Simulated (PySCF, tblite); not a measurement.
Compound: C4H7NO2.
Bonds: C1–C2 (double), C2–N3, N3–C4, C4–O5 (double), C2–O6, O6–C7. Hydrogens: H8, H9 on C1; H10 on N3; H11 on C4; H12, H13, H14 on C7.

Computed with GFN2-xTB (tblite), gas phase: Langevin dynamics at 300 K from the optimised GFN2-xTB geometry, time step 0.5 fs, friction 0.01 fs⁻¹, 2000 steps. Over the second half of the run the saved frames average 308 K.

Frame at 250 fs, instantaneous temperature 184 K:
```
atom  x, y, z in Å
C1      1.092    0.176   -0.522
C2     -0.007   -0.351   -0.024
N3     -1.350    0.034   -0.294
C4     -1.692    0.841   -1.303
O5     -1.000    1.344   -2.109
O6     -0.107   -1.334    0.990
C7      1.037   -1.734    1.661
H8      1.062    1.086   -1.118
H9      2.090   -0.152   -0.197
H10    -2.005   -0.280    0.411
H11    -2.753    1.176   -1.106
H12     0.707   -2.370    2.492
H13     1.649   -0.957    2.110
H14     1.699   -2.304    1.017
```

Frame at 425 fs, instantaneous temperature 364 K:
```
atom  x, y, z in Å
C1      1.226   -0.409   -0.682
C2      0.149   -0.600    0.059
N3     -1.145   -0.328   -0.466
C4     -1.519    0.638   -1.319
O5     -0.787    1.301   -1.919
O6      0.071   -1.113    1.359
C7      1.182   -1.688    1.979
H8      0.921   -0.075   -1.675
H9      2.220   -0.330   -0.345
H10    -1.900   -0.871   -0.014
H11    -2.577    0.697   -1.220
H12     0.693   -1.762    2.920
H13     1.972   -0.950    1.999
H14     1.491   -2.602    1.535
```

Frame at 625 fs, instantaneous temperature 380 K:
```
atom  x, y, z in Å
C1      1.288   -0.466   -0.456
C2      0.130   -0.504    0.223
N3     -1.074    0.215    0.000
C4     -1.119    1.095   -1.005
O5     -0.234    1.667   -1.624
O6     -0.019   -1.224    1.412
C7      0.980   -1.850    1.972
H8      1.477    0.228   -1.295
H9      2.143   -0.978   -0.143
H10    -1.925   -0.078    0.454
H11    -2.161    1.345   -1.328
H12     1.827   -1.215    1.862
H13     1.169   -2.828    1.490
H14     0.712   -2.191    2.980
```

Frame at 800 fs, instantaneous temperature 248 K:
```
atom  x, y, z in Å
C1      1.192   -0.749   -0.344
C2      0.206   -0.452    0.455
N3     -0.751    0.513    0.258
C4     -0.824    1.390   -0.768
O5     -0.137    1.256   -1.735
O6     -0.066   -1.164    1.591
C7      0.996   -1.814    2.264
H8      1.369   -0.144   -1.200
H9      1.875   -1.599   -0.140
H10    -1.401    0.567    1.046
H11    -1.593    2.244   -0.601
H12     1.950   -1.344    2.409
H13     1.236   -2.696    1.685
H14     0.701   -2.251    3.204
```

Frame at 1000 fs, instantaneous temperature 222 K:
```
atom  x, y, z in Å
C1      1.481   -0.560    0.065
C2      0.313   -0.275    0.638
N3     -0.673    0.590    0.175
C4     -0.870    1.034   -1.080
O5     -0.239    0.850   -2.072
O6     -0.037   -0.802    1.879
C7      0.514   -2.042    2.232
H8      1.577   -0.186   -0.978
H9      2.184   -1.300    0.460
H10    -1.422    0.664    0.867
H11    -1.853    1.575   -1.051
H12     1.577   -1.833    2.567
H13     0.560   -2.734    1.382
H14    -0.074   -2.355    3.048
```

Problem. What do single points at PBE0/pcSseg-1 (PySCF, gas phase) give on these frames?

Solution. 
```csv
t (fs),GFN2-xTB E above start (eV),DFT E above lowest frame (eV),HOMO (eV),LUMO (eV),dipole (D)
250,0.33,0.02,-6.70,0.01,3.68
425,0.71,0.48,-6.53,0.16,3.50
625,0.73,0.46,-6.68,-0.29,3.53
800,0.50,0.14,-6.42,-0.08,3.61
1000,0.33,0.00,-6.62,-0.15,3.61
```

The two levels order the frames alike by energy but for pairs within 0.08 eV at one level; measured from each level's lowest frame they differ by 0.10 eV at most. The HOMO–LUMO gap runs from 6.34 to 6.71 eV. These are instantaneous structures, not minima.

Problem. And the isotropic GIAO shieldings (ppm) from the same runs?

Solution. 
```
atom  250 fs  425 fs  625 fs  800 fs  1000 fs    mean  range
  C1   110.0   106.1   109.2   109.8    105.4   108.1    4.6
  C2    25.4    23.9    24.5    31.6     21.3    25.3   10.3
  N3   102.6   102.4   109.6   107.8    105.0   105.5    7.2
  C4    34.6    37.8    20.9    30.3     33.1    31.3   16.9
  O5   -92.2   -65.4  -159.1  -125.3    -93.2  -107.0   93.7
  O6   222.1   216.8   225.7   247.8    221.2   226.7   31.0
  C7   135.4   133.8   139.3   135.5    126.9   134.2   12.4
  H8    25.9    25.9    25.5    26.0     25.6    25.8    0.5
  H9    27.2    27.6    27.9    27.1     26.9    27.3    1.0
 H10    25.6    26.1    25.3    25.7     25.6    25.7    0.8
 H11    23.4    24.5    22.8    22.5     23.6    23.4    2.0
 H12    27.7    27.5    28.5    29.0     26.9    27.9    2.1
 H13    28.5    28.1    28.0    28.3     28.1    28.2    0.5
 H14    28.4    28.6    27.3    28.3     28.1    28.1    1.3
```

The cost below is that of the whole dynamics run. On an Intel Xeon Platinum 8488C with one thread, shared host, this took 8.9 s wall and 0.18 GiB of memory at its peak.
